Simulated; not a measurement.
Coupled-cluster diagnostics for the cluster PdSe₂⁻.

Geometry of the doublet (PBE0-D4/def2-TZVPD):

Cartesian coordinates in Å:
```
Pd 0.554 0.358 0.295
Se 0.976 -1.340 -1.096
Se -1.530 0.982 0.801
```

In the def2 sets Pd takes a core potential; there is no spin–orbit coupling. Correlated methods freeze 18 core orbitals; core or outer-core shells of Pd, Se are correlated, in sets that lack core-valence functions. In CCSD on the charge -1 doublet the largest single amplitude is 0.28, so its Hartree–Fock determinant may place the open shell otherwise than the density functionals do. No other spin state of charge -1 was run. Another isomer (doublet) lies 0.13 eV lower at PBE0-D4/def2-TZVPD; other spin states weren't run for this one.

Task: Estimate the CCSD(T) correlation energy, the shares of MP2 and (T), T1 and the reference's ⟨S²⟩ for: charge -1, doublet, own geometry in def2-SVPD; and the rough time on 4 threads of Arm Neoverse V1 on a shared host.

Result: 
```tsv
state	basis	correlation (eV)	MP2 share (%)	(T) share (%)	T1	⟨S²⟩ (pure)	wall time	remarks
charge -1, doublet, own geometry	def2-SVPD	-23.909	94.4	4.7	0.065	1.61 (0.75)	44 s	large T1 (0.065), spin-contaminated (⟨S²⟩ 1.61)
```
Customary marks for T1 are 0.02 (closed shells), 0.045 (open shells) and about 0.05 (3d metals). T1 exceeds 0.02 in 1 of 1 rows and 0.045 in 1; the higher it lies, the less the single-reference result can be trusted.
